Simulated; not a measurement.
A set of 12 reactions (ligand exchange), with CCSD(T)/CBS values in kJ/mol:

| reaction | ΔE |
| --- | --- |
| `NC(=O)[SiH3]` + `[OH][SnH2][OH]` → `[OH][SnH2][O][SiH3]` + `NC=O` | -122.1 |
| `NBBF` + `PS` → `NBPS` + `BF` | -34.7 |
| `F[CH]([SiH3])[SnH3]` + `OB(Cl)CF` → `FCB(Cl)O[SiH3]` + `F[CH2][SnH3]` | -109.7 |
| `O[SiH2]O[Si](F)(Cl)Cl` + `C[NH][GeH3]` → `C[N]([GeH3])[SiH2]O` + `O[Si](F)(Cl)Cl` | 52.8 |
| `CCO[SiH2]C` + PH₃ → `CCO[SiH2]P` + CH₄ | -23.3 |
| `O[SiH2]CC[SiH3]` + HCl → `[SiH3]CC[SiH2]Cl` + H₂O | -12.1 |
| `O[SiH2]O[Si](F)(Cl)Cl` + H₂S → `F[Si](S)(Cl)Cl` + `O[SiH2]O` | 73.2 |
| `O[SiH2]O[Si](F)(Cl)Cl` + H₂S → `O[SiH2]S` + `O[Si](F)(Cl)Cl` | 63.1 |
| `[CH3][In]([SH])[Cl]` + CH₃NH₂ → `C[NH][In]([CH3])[Cl]` + H₂S | 79.7 |
| `FCB(Cl)O[SiH3]` + H₂S → `[SiH3]OB(S)Cl` + `CF` | -61.1 |
| `[CH3][AlH][S][SiH3]` + `O[SiH3]` → `[CH3][AlH][O][SiH3]` + `[SiH3]S` | -36.0 |
| `[CH3][In]([F])[GeH3]` + H–F → `[CH3][In]([F])[F]` + GeH₄ | -3.3 |

Isolated molecules relaxed with PBE0-D4/def2-TZVP; ΔE leaves out vibrations. CCSD(T)/CBS adds triple-zeta CCSD(T) − MP2 to the extrapolated MP2 energy (def2 sets, frozen cores). This one scheme is used for every species. Functionals use def2-TZVPP. B3LYP here is the variant with VWN-RPA as its local correlation; programs differ in this. def2 core potentials past Kr. For Ge, In, Sn outer-core shells are correlated without core-valence functions, which leaves a few kJ/mol of doubt a bond. Scalar relativity is left out up to krypton. One conformer a species, not always the lowest.

Task: Give the mean, mean absolute and largest difference (level minus CCSD(T)/CBS, kJ/mol) for: r2SCAN-D4, B3LYP-D4, ωB97M-V, B2PLYP, PBE, r2SCAN, PBE0, B3LYP, HF/def2-TZVPP, MP2/def2-TZVPP, SCS-MP2/def2-TZVPP, CCSD/def2-TZVPP, CCSD(T)/def2-TZVPP, MP2/def2-QZVPP. (Estimate.)

Result: Computed: 
```tsv
level	mean	mean absolute	largest
r2SCAN-D4	-0.3	3.9	-8.5
B3LYP-D4	0.7	3.1	-6.1
ωB97M-V	0.7	2.8	-6.4
B2PLYP	-0.6	3.6	-9.6
PBE	-0.1	9.5	21.4
r2SCAN	-0.4	4.4	-9.3
PBE0	0.4	6.3	-15.1
B3LYP	0.5	5.5	-12.3
HF/def2-TZVPP	0.4	16.1	-26.5
MP2/def2-TZVPP	-1.7	2.8	-7.3
SCS-MP2/def2-TZVPP	-1.4	4.4	-8.1
CCSD/def2-TZVPP	1.2	4.3	7.5
CCSD(T)/def2-TZVPP	0.7	1.9	6.0
MP2/def2-QZVPP	-2.2	2.9	-7.4
```

The largest T1 diagnostic in the set is 0.016, for `NC(=O)[SiH3]` (customary mark 0.02).

CCSD(T)/CBS is a level of theory with its own doubt, and the functionals carry their triple-zeta basis error, so these figures describe this set and don't rank the functionals.

Wall-clock times of runs on species here (2 to 15 atoms): PBE0-D4/def2-TZVPP single point (41 runs), 0.15 to 7.5 s each on 2 to 4 threads, plus one NVIDIA H100 GPU for 6 of the runs; B97M-V/def2-TZVPP single point (33 runs), 0.45 to 27 s each on 2 to 4 threads, plus one NVIDIA H100 GPU for one of the runs; CCSD(T)/def2-TZVPP single point (41 runs), 0.25 s to 6.5 min each on 2 to 4 threads, plus one NVIDIA H100 GPU for 7 of the runs; PBE0-D4/def2-TZVP vibrational analysis (32 runs), 0.8 s to 6.5 min each on 2 to 4 threads, plus one NVIDIA H100 GPU for one of the runs. They ran on various AMD EPYC, Arm Neoverse and Intel Xeon processors (where recorded). Some hosts and some GPUs were shared with other jobs. The program was a development build.
